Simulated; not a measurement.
All-electron atom: the tin ion Sn3+ in [Kr] 4d10 5s1.

Method: Dirac Kohn-Sham, LDA (Slater exchange, Perdew-Wang correlation), spin-unpolarised, spherical densities, point nucleus; computed with a radial shooting solver on a logarithmic mesh with Libxc functionals.

Energy parts (eV):
total: -167941.104
kinetic: 176797.387
electron-nucleus: -406426.994
Hartree: 66015.329
exchange-correlation: -4326.827

Orbitals (lengths in bohr, moments of r in powers of bohr; r(max) is where P^2 peaks):
orbital  occ.  eigenvalue (eV)   r(max)
1s1/2       2        -28991.24  0.01879
2s1/2       2        -4401.579   0.1063
2p1/2       2        -4115.680  0.08180
2p3/2       4        -3885.363  0.08633
3s1/2       2        -872.9532   0.3081
3p1/2       2        -756.6360   0.2943
3p3/2       4        -714.5862   0.3046
3d3/2       4        -508.1979   0.2491
3d5/2       6        -499.5083   0.2520
4s1/2       2        -163.2383   0.7452
4p1/2       2        -124.4612   0.7708
4p3/2       4        -116.7932   0.7958
4d3/2       4         -55.9072   0.8797
4d5/2       6         -54.8361   0.8894
5s1/2       1         -36.4467    1.889
5p1/2       0         -27.7773    2.141
5p3/2       0         -26.8677    2.210
6s1/2       0         -14.6998    4.239

The highest occupied level is 5s1/2 at -36.447 eV. Summed over all electrons, <r^2> = 28.06 bohr^2, which gives a Langevin (diamagnetic) susceptibility term of -22.2 x 10^-6 cm^3/mol. For comparison, the ionisation energy in NIST's Atomic Spectra Database is 40.74 eV (measured). In exact Kohn-Sham theory the highest level is minus the ionisation energy, but local and semilocal functionals leave it too shallow, through self-interaction and a potential that decays too fast; potentials with the right tail come closer. The density falls to 0.001 e/bohr^3 at r = 3.31 bohr.

Beside tabulated values, note that spin-unpolarised runs miss the spin-polarisation part of the exchange energy of open shells.

Time and hardware: the calculation behind this took 0.13 s of wall time on one thread (processor not recorded).
